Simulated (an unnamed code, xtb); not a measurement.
One start relaxed at several levels (xtb for GFN2-xTB, else the unnamed code in def2-TZVP; the unnamed code runs restricted): TiO(OH)2, start shape: pyramidal, angles summing to 284°.

```xyz
6

Ti     0.3786     0.9626     0.7393
O     -0.0558     1.5393    -1.2150
O     -1.5631    -0.2701     1.0015
H     -2.1130    -0.3432     0.2057
O      1.6657    -0.8559     0.1110
H      1.6877    -1.0328    -0.8425
```
Charge 0, spin multiplicity 1.

Bonds are judged by distance (1.2 times the sum of covalent radii, 1.32 for bridging hydrogen, 1.5 where pieces are held stiffly; atoms across a flat four-ring of two O, N, S or halogen bridges, and doubly bridged s-block atoms, are not joined).

| level | first stationary point | lowering from it (kcal/mol) | final structure | point group | O–Ti bonds (Å) | O–H bonds (Å) | lowest mode (cm⁻¹) | rough cost (core-s, shared machine) |
|---|---|---|---|---|---|---|---|---|
| GFN2-xTB | minimum | 0.0 | same bonds, nearly trigonal planar, Ti slightly out of the plane | Cs | 1.605 to 1.733 | 0.962 | 24 | - |
| PBE | minimum | 0.0 | same bonds, pyramidal, angles summing to 354° | Cs | 1.629 to 1.846 | 0.970 | 82 | 90 |
| PBE0 | minimum | 0.0 | same bonds, very nearly trigonal planar | Cs | 1.605 to 1.828 | 0.958 | 22 | 200 |
